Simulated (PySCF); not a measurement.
**Ac⁵¹⁺ (actinium, charge +51) across methods**

[Kr] 4d2, high-spin 3F determinant. All numbers are calculated (PySCF 2.14, scalar relativity by spin-free X2C-1e, in an even-tempered Gaussian basis (18 s from 6.9 bohr⁻², ratio 2.5; 14 p from 9 bohr⁻², ratio 2.5; 8 d from 9 bohr⁻², ratio 2.5; 4 f from 36 bohr⁻², ratio 2.7; 3 g from 55 bohr⁻², ratio 2.7)).

```tsv
method	E (hartree)	mean ε 4p α (eV)	mean ε 4p β (eV)	mean ε 4d α (eV)	Σ⟨r²⟩ (bohr²)	⟨S²⟩
UHF	-23801.59225	-3208.8	-3190.9	-2883.4	1.663	2.000
r2SCAN	-23805.56	-3168.6	-3159.5	-2850.3	1.662	2.000
LDA	-23790.32	-3163.4	-3156.5	-2847.6	1.662	2.000
PBE0	-23805.41	-3175.7	-3165.8	-2857.7	1.661	2.000
```

**Question.** Estimate the same row for PBE.

**Answer.** E (hartree) = -23805.95; mean ε 4p α (eV) = -3164.1; mean ε 4p β (eV) = -3156.6; mean ε 4d α (eV) = -2848.6; Σ⟨r²⟩ (bohr²) = 1.661; ⟨S²⟩ = 2.000.

Spin-orbit coupling is strong in this species (close to jj coupling), so the high-spin LS determinant is a model state, not a physical level.
